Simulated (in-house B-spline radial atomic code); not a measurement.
Response and correlation along the 46-electron series, closed shell [Kr] 4d10; the second-order energy is extrapolated in partial waves. Computed with an all-electron radial atomic-structure program (B-spline basis): relativistic RPA and second-order many-body perturbation theory on Dirac-Hartree-Fock.

For ions that NIST doesn't list, the configuration is carried over from the isoelectronic series.

```
  ion    Z  dipole polarisability (bohr³)  quadrupole polarisability (bohr⁵)  ratio of RPA to uncoupled dipole  second order correlation energy (Eh)  C6 of two such ions (Eh bohr⁶)
Bh61+  107                       0.010956                          0.0005628                           0.87126                               -3.3201                       0.0023386
Hs62+  108                       0.010473                         0.00052159                           0.87191                               -3.3328                       0.0021784
Mt63+  109                       0.010018                         0.00048387                           0.87255                               -3.3457                       0.0020312
Ds64+  110                      0.0095867                         0.00044932                           0.87319                                -3.359                       0.0018957
Rg65+  111                      0.0091793                         0.00041765                           0.87381                               -3.3729                        0.001771
Cn66+  112                      0.0087936                         0.00038858                           0.87442                               -3.3872                        0.001656
Fl68+  114                      0.0080821                         0.00033732                           0.87562                               -3.4173                       0.0014518
Mc69+  115                      0.0077539                         0.00031472                           0.87619                               -3.4334                       0.0013612
Lv70+  116                      0.0074425                         0.00029391                           0.87676                                 -3.45                       0.0012774
Ts71+  117                       0.007147                         0.00027473                            0.8773                               -3.4674                       0.0011998
Og72+  118                      0.0068664                         0.00025703                           0.87783                               -3.4859                       0.0011279
```

Q: How fast does the dipole polarisability fall along the series?

A: From 0.01096 to 0.006866 bohr³; a fit of its logarithm against log Z from Z = 107 to 118 has slope -4.77.

Time and hardware: 11 timed runs behind this needed 5 to 25 s of wall time each (median 9.7 s), on one thread (processor not recorded).
